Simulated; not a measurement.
## Abstraction of H: CH8O2Si2 + GeHCl2 → CH7O2Si2 + GeH2Cl2

Gas-phase species: CH8O2Si2 `CO[SiH](O)[SiH3]`, singlet; GeHCl2 `[Cl][GeH][Cl]`, doublet; CH7O2Si2 `CO[Si](O)[SiH3]`, doublet; GeH2Cl2 (dichlorogermane) `[Cl][GeH2][Cl]`, singlet. A radical takes H: the energy is the difference in strength between the Si–H bond broken and the Ge–H bond made.

Shapes, held fixed at every level: PBE0-D4/def2-TZVP. Flexible molecules stand in one conformer, not always the lowest. Programs: an electronic-structure code. Electronic energies: no zero-point or thermal term.

| level | kind | ΔE (kJ/mol) | less CCSD(T)/def2-TZVPP |
| --- | --- | --- | --- |
| MP2/def2-TZVPP | perturbation theory | +33.6 | -0.2 |
| HF/def2-TZVPP | Hartree–Fock | +36.6 | +2.8 |
| PBE-D4/def2-TZVPP | GGA | +35.5 | +1.7 |
| r2SCAN-D4/def2-TZVPP | meta-GGA | +34.8 | +1.0 |
| B3LYP-D4/def2-TZVPP | global hybrid | +40.6 | +6.8 |
| PBE0-D4/def2-TZVPP | global hybrid | +34.0 | +0.2 |
| B2PLYP/def2-TZVPP | double hybrid | +38.5 | +4.7 |
| CCSD(T)/def2-TZVPP | coupled cluster or CI | +33.8 | 0.0 |

The highest level, CCSD(T)/def2-TZVPP, gives ΔE = +33.8 kJ/mol; the levels span +33.6 to +40.6. The column of differences is taken from that level and isn't an error. No measured value is set beside it here. Open shells run unrestricted. Relativity is left out for Ge. Outer-core shells of Ge are correlated, in sets that cover them unevenly.

Timing: 27 timed runs behind this (inputs of 4 to 13 atoms) needed 1.9 s to 5.9 min of wall time each (median 5.5 s), on 2 to 4 threads of AMD EPYC 7R13 (where recorded), plus one NVIDIA H100 GPU for 7 of the runs. Some hosts and some GPUs were shared, so the times are rough. The program was a development build.
